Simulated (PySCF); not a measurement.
C₄H₉O, charge -1, singlet, at a GFN2-xTB geometry (a state made from the parent by changing its charge) (in this run its highest filled SCF level lies above zero, so its values depend strongly on the basis, on diffuse functions most of all), with bond 10-2 at 1.8 times its length; PBE/6-31G run with PySCF.

PySCF was given this input:
```python
from pyscf import gto, scf, dft

mol = gto.Mole()
mol.atom = '''
    C     2.332188   -0.102224    0.030007
    C     0.870629   -0.440326   -0.248995
    C    -0.058866    0.758330   -0.162425
    C    -1.563589    0.264713   -0.208188
    O    -1.904385   -0.581487    0.711625
    H     2.700374    0.631651   -0.688668
    H     2.440838    0.319133    1.028525
    H     2.962160   -0.991019   -0.037132
    H     0.501031   -1.168336    0.476973
    H     0.715150   -1.250481   -2.038288
    H     0.098950    1.271254    0.790926
    H     0.134277    1.469103   -0.976678
    H    -2.173948    1.249276   -0.213414
    H    -1.695027   -0.121713   -1.292883
'''
mol.basis = '6-31g'
mol.charge = -1
mol.spin = 0
mol.verbose = 4
mol.build()

mf = dft.RKS(mol)
mf.xc = 'pbe'
mf.kernel()
mo_i, mo_e, stable_i, stable_e = mf.stability(internal=True, external=True, return_status=True, nroots=6, tol=1e-6)
print('internally stable:', stable_i, ' externally stable:', stable_e)
if not stable_e:
    umf = mf.to_uhf() if not hasattr(mf, 'xc') else mf.to_uks()
    umf.scf_summary = {}
    umf.kernel(umf.make_rdm1(mo_e, umf.mo_occ))
mf.analyze()
```

Question: What does PySCF print? Leave out banner, timings and long lists.

Answer: 
```
PySCF version 2.14.0

[INPUT] verbose = 4
[INPUT] num. atoms = 14
[INPUT] num. electrons = 42
[INPUT] charge = -1
[INPUT] spin (= nelec alpha-beta = 2S) = 0
[INPUT] symmetry False subgroup None
[INPUT] Mole.unit = angstrom
[INPUT] Symbol           X                Y                Z      unit          X                Y                Z       unit  Magmom
[INPUT]  1 C      2.332188000000  -0.102224000000   0.030007000000 AA    4.407196590997  -0.193175363358   0.056705011820 Bohr   0.0
[INPUT]  2 C      0.870629000000  -0.440326000000  -0.248995000000 AA    1.645250366104  -0.832095545525  -0.470532356386 Bohr   0.0
[INPUT]  3 C     -0.058866000000   0.758330000000  -0.162425000000 AA   -0.111240618049   1.433036012041  -0.306938765782 Bohr   0.0
[INPUT]  4 C     -1.563589000000   0.264713000000  -0.208188000000 AA   -2.954754981383   0.500235071612  -0.393418302421 Bohr   0.0
[INPUT]  5 O     -1.904385000000  -0.581487000000   0.711625000000 AA   -3.598766085730  -1.098851174995   1.344776353394 Bohr   0.0
[INPUT]  6 H      2.700374000000   0.631651000000  -0.688668000000 AA    5.102967293896   1.193647396308  -1.301393910752 Bohr   0.0
[INPUT]  7 H      2.440838000000   0.319133000000   1.028525000000 AA    4.612515334431   0.603073967311   1.943630562268 Bohr   0.0
[INPUT]  8 H      2.962160000000  -0.991019000000  -0.037132000000 AA    5.597671137142  -1.872754494240  -0.070169310457 Bohr   0.0
[INPUT]  9 H      0.501031000000  -1.168336000000   0.476973000000 AA    0.946811369917  -2.207835061470   0.901348338812 Bohr   0.0
[INPUT] 10 H      0.715150000000  -1.250481000000  -2.038288000000 AA    1.351437637983  -2.363066613972  -3.851806082987 Bohr   0.0
[INPUT] 11 H      0.098950000000   1.271254000000   0.790926000000 AA    0.186988400026   2.402321894758   1.494633524798 Bohr   0.0
[INPUT] 12 H      0.134277000000   1.469103000000  -0.976678000000 AA    0.253746754828   2.776202318777  -1.845653931888 Bohr   0.0
[INPUT] 13 H     -2.173948000000   1.249276000000  -0.213414000000 AA   -4.108166329046   2.360789493992  -0.403294011148 Bohr   0.0
[INPUT] 14 H     -1.695027000000  -0.121713000000  -1.292883000000 AA   -3.203136803743  -0.230004235799  -2.443194781106 Bohr   0.0

nuclear repulsion = 176.521699643705
number of shells = 43
number of NR pGTOs = 146
number of NR cGTOs = 63
basis = 6-31g
ecp = {}

******** <class 'pyscf.dft.rks.RKS'> ********
method = RKS
initial guess = minao
damping factor = 0
level_shift factor = 0
DIIS = <class 'pyscf.scf.diis.CDIIS'>
diis_start_cycle = 1
diis_space = 8
diis_damp = 0
SCF conv_tol = 1e-09
SCF conv_tol_grad = None
SCF max_cycles = 50
direct_scf = True
direct_scf_tol = 1e-13
XC library pyscf.dft.libxc version 7.1.2
    S. Lehtola, C. Steigemann, M. J. T. Oliveira, and M. A. L. Marques,  SoftwareX 7, 1–5 (2018)
XC functionals = pbe
    J. P. Perdew, K. Burke, and M. Ernzerhof,  Phys. Rev. Lett. 77, 3865 (1996)
    J. P. Perdew, K. Burke, and M. Ernzerhof,  Phys. Rev. Lett. 78, 1396 (1997)
    J. P. Perdew, K. Burke, and M. Ernzerhof,  Phys. Rev. Lett. 77, 3865 (1996)
    J. P. Perdew, K. Burke, and M. Ernzerhof,  Phys. Rev. Lett. 78, 1396 (1997)
radial grids:
    Treutler-Ahlrichs [JCP 102, 346 (1995); DOI:10.1063/1.469408] (M4) radial grids

becke partition: Becke, JCP 88, 2547 (1988); DOI:10.1063/1.454033
pruning grids: <function nwchem_prune>
grids dens level: 3
symmetrized grids: False
atomic radii adjust function: <function treutler_atomic_radii_adjust>
small_rho_cutoff = 0
Set gradient conv threshold to 3.16228e-05
Initial guess from minao.
tot grids = 158832
init E= -232.631068821981
cycle= 1 E= -232.239186552184  delta_E= 0.392  |g|= 1.13  |ddm|= 3.23
cycle= 2 E= -226.064193377682  delta_E= 6.17  |g|= 3.47  |ddm|= 22.2
cycle= 3 E= -232.271115283971  delta_E= -6.21  |g|= 0.893  |ddm|= 22.1
cycle= 4 E= -232.405621464705  delta_E= -0.135  |g|= 0.62  |ddm|= 1.94
cycle= 5 E= -231.532983701571  delta_E= 0.873  |g|=  1.4  |ddm|= 3.03
cycle= 6 E= -232.543608974808  delta_E= -1.01  |g|= 0.227  |ddm|=  3.1
cycle= 7 E= -232.452791225653  delta_E= 0.0908  |g|= 0.548  |ddm|= 1.44
cycle= 8 E= -232.542428940091  delta_E= -0.0896  |g|= 0.212  |ddm|= 0.676
cycle= 9 E= -232.559259083047  delta_E= -0.0168  |g|= 0.0367  |ddm|= 0.652
cycle= 10 E= -232.559905309913  delta_E= -0.000646  |g|= 0.00948  |ddm|= 0.094
cycle= 11 E= -232.559935274484  delta_E= -3e-05  |g|= 0.00391  |ddm|= 0.0151
cycle= 12 E= -232.559940326083  delta_E= -5.05e-06  |g|= 0.00124  |ddm|= 0.00807
cycle= 13 E= -232.559941102631  delta_E= -7.77e-07  |g|= 0.000536  |ddm|= 0.0053
cycle= 14 E= -232.559941185346  delta_E= -8.27e-08  |g|= 0.000185  |ddm|= 0.000897
cycle= 15 E= -232.559941197794  delta_E= -1.24e-08  |g|= 4.9e-05  |ddm|= 0.000409
cycle= 16 E= -232.559941198691  delta_E= -8.97e-10  |g|= 9.47e-06  |ddm|= 0.000113
Extra cycle  E= -232.559941197564  delta_E= 1.13e-09  |g|= 5.91e-05  |ddm|= 0.000176
converged SCF energy = -232.559941197564
rhf_internal: lowest eigs of H = [0.11531573 0.37462925 0.56575067 0.64110804 0.72319458 0.73170154]
<class 'pyscf.dft.rks.RKS'> wavefunction is stable in the internal stability analysis
rhf_real2complex: lowest eigs of H = [0.0236283  0.03591813 0.14069309 0.15298287 0.15436869 0.17653939]
<class 'pyscf.dft.rks.RKS'> wavefunction is stable in the real -> complex stability analysis
rhf_external: lowest eigs of H = [0.01433872 0.02232021 0.05702903 0.13961662 0.14980453 0.16791138]
<class 'pyscf.dft.rks.RKS'> wavefunction is stable in the RHF/RKS -> UHF/UKS stability analysis
internally stable: True  externally stable: True
**** SCF Summaries ****
Total Energy =                        -232.559941197563944
Nuclear Repulsion Energy =             176.521699643704665
One-electron Energy =                 -672.594066332384045
Two-electron Energy =                  263.512425491115437
Two-electron Coulomb Energy =          296.972296552248565
DFT Exchange-Correlation Energy =      -33.459871061133157
**** MO energy ****
MO #1   energy= -18.4447774577804  occ= 2
MO #2   energy= -9.75286906312123  occ= 2
MO #3   energy= -9.74068430908171  occ= 2
MO #4   energy= -9.71038069186454  occ= 2
MO #5   energy= -9.69941813933962  occ= 2
MO #6   energy= -0.643396949128157 occ= 2
MO #7   energy= -0.545151157231252 occ= 2
MO #8   energy= -0.461162056913142 occ= 2
MO #9   energy= -0.355387529922776 occ= 2
MO #10  energy= -0.295211891410562 occ= 2
MO #11  energy= -0.240510843476396 occ= 2
MO #12  energy= -0.222481516672703 occ= 2
MO #13  energy= -0.199396916166505 occ= 2
MO #14  energy= -0.18856675094979  occ= 2
MO #15  energy= -0.134226580948741 occ= 2
MO #16  energy= -0.119006958309268 occ= 2
MO #17  energy= -0.108338522166131 occ= 2
MO #18  energy= -0.0703890484393428 occ= 2
MO #19  energy= -0.0481837744324092 occ= 2
MO #20  energy= 0.070233023876106  occ= 2
MO #21  energy= 0.0825208746225568 occ= 2
MO #22  energy= 0.106183617764321  occ= 0
MO #23  energy= 0.223241368026712  occ= 0
MO #24  energy= 0.260153430415198  occ= 0
MO #25  energy= 0.275546164077304  occ= 0
MO #26  energy= 0.28120253514526   occ= 0
MO #27  energy= 0.310148358291108  occ= 0
MO #28  energy= 0.321974879667541  occ= 0
MO #29  energy= 0.326349673114583  occ= 0
 ** Mulliken pop on meta-lowdin orthogonal AOs  **
 ** Mulliken pop  **
 ** Mulliken atomic charges  **
charge of    0C =     -0.33011
charge of    1C =     -0.08048
charge of    2C =     -0.22692
charge of    3C =      0.03388
charge of    4O =     -0.68244
charge of    5H =      0.09565
charge of    6H =      0.09553
charge of    7H =      0.09097
charge of    8H =      0.10797
charge of    9H =     -0.20209
charge of   10H =      0.08687
charge of   11H =      0.06417
charge of   12H =     -0.04129
charge of   13H =     -0.01172

WARN: System has nonzero charge -1; the dipole moment is origin-dependent.
Location of origin: [0. 0. 0.]

Dipole moment(X, Y, Z, Debye):  5.50881,  2.33128,  0.64374
```
